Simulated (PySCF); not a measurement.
Isomers of C3H11NOSi2, mass 133.038 u with the commonest isotopes. Computed with CAM-B3LYP/def2-SVPD in PySCF (dipole) on a GFN2-xTB geometry, gas phase. One conformer each, none proved a minimum here; rigid rotors.

Question: Order these by dipole moment, largest first.
A. `[CH2:1]=[CH:2][CH2:3][NH:4][SiH2:5][O:6][SiH3:7]` with C1–C2–C3–N4 -120°, C2–C3–N4–Si5 -84°, C3–N4–Si5–O6 179°, N4–Si5–O6–Si7 60°
B. `[SiH3:1][O:2][SiH2:3][NH:4][CH:5]1[CH2:6][CH2:7]1` with Si1–O2–Si3–N4 53°, O2–Si3–N4–C5 45°, Si3–N4–C5–C6 117°
C. `[CH3:1][C:2](=[O:3])[Si@:4]([CH3:5])([NH2:6])[SiH3:7]` with C1–C2–Si4–C5 -33°, C2–Si4–N6–H -171° and -31°
D. `[OH:1][Si@@H:2]1[CH2:3][SiH2:4][CH2:5][CH2:6][NH:7]1` with H–O1–Si2–C3 59°, O1–Si2–C3–Si4 -162°, Si2–C3–Si4–C5 47°, C3–Si4–C5–C6 -57°, Si4–C5–C6–N7 63°

Answer: C (2.40 D), D (1.76 D), B (1.15 D), A (1.02 D).

Question: Order these by rotational constant B, largest first.
A. `[CH3:1][C:2](=[O:3])[Si@:4]([CH3:5])([NH2:6])[SiH3:7]` with C1–C2–Si4–C5 -33°, C2–Si4–N6–H -171° and -31°
B. `[CH2:1]=[CH:2][CH2:3][NH:4][SiH2:5][O:6][SiH3:7]` with C1–C2–C3–N4 -120°, C2–C3–N4–Si5 -84°, C3–N4–Si5–O6 179°, N4–Si5–O6–Si7 60°
C. `[OH:1][Si@@H:2]1[CH2:3][SiH2:4][CH2:5][CH2:6][NH:7]1` with H–O1–Si2–C3 59°, O1–Si2–C3–Si4 -162°, Si2–C3–Si4–C5 47°, C3–Si4–C5–C6 -57°, Si4–C5–C6–N7 63°
D. `[SiH3:1][O:2][SiH2:3][NH:4][CH:5]1[CH2:6][CH2:7]1` with Si1–O2–Si3–N4 53°, O2–Si3–N4–C5 45°, Si3–N4–C5–C6 117°

Answer: C (1404 MHz), A (1237 MHz), D (931.6 MHz), B (624.8 MHz).

Question: Order these by rotational constant C, smallest first.
A. `[SiH3:1][O:2][SiH2:3][NH:4][CH:5]1[CH2:6][CH2:7]1` with Si1–O2–Si3–N4 53°, O2–Si3–N4–C5 45°, Si3–N4–C5–C6 117°
B. `[CH3:1][C:2](=[O:3])[Si@:4]([CH3:5])([NH2:6])[SiH3:7]` with C1–C2–Si4–C5 -33°, C2–Si4–N6–H -171° and -31°
C. `[OH:1][Si@@H:2]1[CH2:3][SiH2:4][CH2:5][CH2:6][NH:7]1` with H–O1–Si2–C3 59°, O1–Si2–C3–Si4 -162°, Si2–C3–Si4–C5 47°, C3–Si4–C5–C6 -57°, Si4–C5–C6–N7 63°
D. `[CH2:1]=[CH:2][CH2:3][NH:4][SiH2:5][O:6][SiH3:7]` with C1–C2–C3–N4 -120°, C2–C3–N4–Si5 -84°, C3–N4–Si5–O6 179°, N4–Si5–O6–Si7 60°

Answer: D (601.1 MHz), A (771.1 MHz), C (1026 MHz), B (1155 MHz).

| SMILES | point group | Ia (u·Å²) | Ib (u·Å²) | Ic (u·Å²) | κ | μa (D) | μb (D) | μc (D) |
| --- | --- | --- | --- | --- | --- | --- | --- | --- |
| O[Si@@H]1C[SiH2]CCN1 | C1 | 178.14 | 359.95 | 492.38 | -0.58 | 0.74 | 1.01 | 1.24 |
| C=CCN[SiH2]O[SiH3] | C1 | 96.44 | 808.88 | 840.75 | -0.99 | 0.81 | 0.59 | 0.16 |
| CC(=O)[Si@](C)(N)[SiH3] | C1 | 274.33 | 408.62 | 437.46 | -0.76 | 1.18 | 1.10 | 1.77 |
| [SiH3]O[SiH2]NC1CC1 | C1 | 169.84 | 542.49 | 655.37 | -0.85 | 1.09 | 0.11 | 0.33 |

Time and hardware: 4 timed runs behind this (TDDFT CAM-B3LYP/def2-SVPD; inputs of 18 atoms) took 71 s to 2 min of wall time each, on one thread of Arm Neoverse N1 or Arm Neoverse V1. The hosts were shared with other jobs.
